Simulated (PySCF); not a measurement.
# Ionisation energy of Am⁵³⁺ by level of theory

Am⁵³⁺ [Kr] 4d6 (5D) → Am⁵⁴⁺ [Kr] 4d5 (6S), as a difference of total energies. Calculation: PySCF 2.14, in an uncontracted even-tempered set (18 s from 7.4 bohr⁻², ratio 2.5; 14 p from 9.7 bohr⁻², ratio 2.5; 8 d from 9.7 bohr⁻², ratio 2.5; 4 f from 43 bohr⁻², ratio 2.7; 3 g from 65 bohr⁻², ratio 2.7); scalar relativity by spin-free X2C-1e. Correlated levels: outer shells: [Ar] 3d10 frozen; virtual orbitals above 40 to 60 times the deepest correlated orbital energy dropped. The calculations carry no spin-orbit coupling.

```
                method  ionisation energy (eV)
                   UHF                  3194.7
                   LDA                  3198.4
                  PBE0                  3198.2
    MP2 (outer shells)                  3195.0
SCS-MP2 (outer shells)                  3195.2
```

Problem. Estimate what r2SCAN gives.

Solution. 3197.4 eV, closest to PBE0 among the rows shown.

Problem. Estimate what PBE gives.

Solution. 3198.6 eV, closest to LDA among the rows shown.

Spin-orbit coupling is strong in these open shells (close to jj coupling). The scalar numbers leave it out and a first-order estimate fails, so it can dominate the gap to the real levels.

Breit and QED terms and the two-electron picture change are absent.

For comparison: 3178 ± 5 eV (theoretical estimate listed by NIST; NIST Atomic Spectra Database, ionization energies).
